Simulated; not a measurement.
Reactions of ClF₂H₃SSi₂ (`F[SiH](F)S[SiH2]Cl`).

Calculated with an electronic-structure code (gas phase, PBE0-D4/def2-TZVP geometries, no zero-point term in ΔE). CBS: MP2 limit from def2 TZ/QZ plus the TZ coupled-cluster correction, frozen cores. This one scheme is used for every species, atoms too. Functionals use def2-TZVPP. No spin–orbit coupling; open shells (•) take unrestricted orbitals. Spin–orbit coupling would lower the free atoms: a little for Cl. For Ga outer-core shells are correlated without core-valence functions, so the limit isn't a true one: a few kJ/mol of doubt a bond, and 10 to 20 or more in all where bonds break to atoms. Scalar relativity is left out up to krypton. Each species was taken in one conformer, which may not be the lowest.

| reaction | MP2/CBS(def2) (kcal/mol) | PBE0-D4 (kcal/mol) | CCSD(T)/CBS(def2) (kcal/mol) |
| --- | --- | --- | --- |
| `F[SiH](F)S[SiH2]Cl` + `C[SiH]([AlH2])[SiH3]` → `F[SiH](F)S[SiH3]` + `C[Si]([AlH2])([SiH3])Cl` | -0.1 | 0.3 | 0.0 |
| `F[SiH](F)S[SiH2]Cl` + `N[Si](O)(Cl)Cl` → `F[Si](F)(Cl)S[SiH2]Cl` + `N[SiH](O)Cl` | 1.2 | 1.1 | 1.2 |
| `F[SiH](F)S[SiH2]Cl` + `C[SiH2][SiH](Cl)Cl` → `C[SiH2][SiH](F)F` + `Cl[SiH2]S[SiH](Cl)Cl` | 3.7 | 4.0 | 4.1 |
| `F[SiH](F)S[SiH2]Cl` + `S[Si](Cl)(Cl)Cl` → `Cl[SiH2]S[Si](Cl)(Cl)Cl` + `F[SiH](F)S` | -0.8 | -0.2 | -0.2 |
| `F[SiH](F)S[SiH2]Cl` + `C=CB(F)F` → `C=C[SiH2]S[SiH](F)F` + `FB(F)Cl` | 8.7 | 8.0 | 8.9 |
| `F[SiH](F)S[SiH2]Cl` + `C[SiH](C)[SiH3]` → `F[SiH](F)[SiH3]` + `C[SiH](C)S[SiH2]Cl` | -0.5 | 0.3 | -0.1 |
| `F[SiH](F)S[SiH2]Cl` + `BN[SiH2][SiH3]` → `BN([SiH2][SiH3])[SiH2]Cl` + `F[SiH](F)S` | 2.1 | 3.8 | 1.8 |
| `F[SiH](F)S[SiH2]Cl` + `[F][Ga]([Cl])[Cl]` → `F[SiH](F)S[SiH](Cl)Cl` + `[F][GaH][Cl]` | 0.0 | 0.8 | 1.0 |
| `F[SiH](F)S[SiH2]Cl` → Cl• + `F[SiH](F)S[SiH2]`• | 117.8 | 108.8 | 112.1 |
| `F[SiH](F)S[SiH2]Cl` + `CN[SiH3]` → `CN([SiH3])[SiH2]Cl` + `F[SiH](F)S` | -2.0 | -0.5 | -2.5 |

Largest T1 diagnostic: 0.014, for `F[SiH](F)S[SiH2]`•.

Wall times of runs on species here (4 to 15 atoms): PBE0-D4/def2-TZVPP single point (27 runs), 1.2 to 12 s each on 2 to 4 threads, plus one NVIDIA H100 GPU for 7 of the runs; PBE0-D4/def2-TZVP vibrational analysis (18 runs), 17 s to 2.9 min each on 2 to 4 threads, plus one NVIDIA H100 GPU for one of the runs. They ran on various AMD EPYC, Arm Neoverse and Intel Xeon processors (where recorded). Some hosts and some GPUs were shared, and the program was a development build.
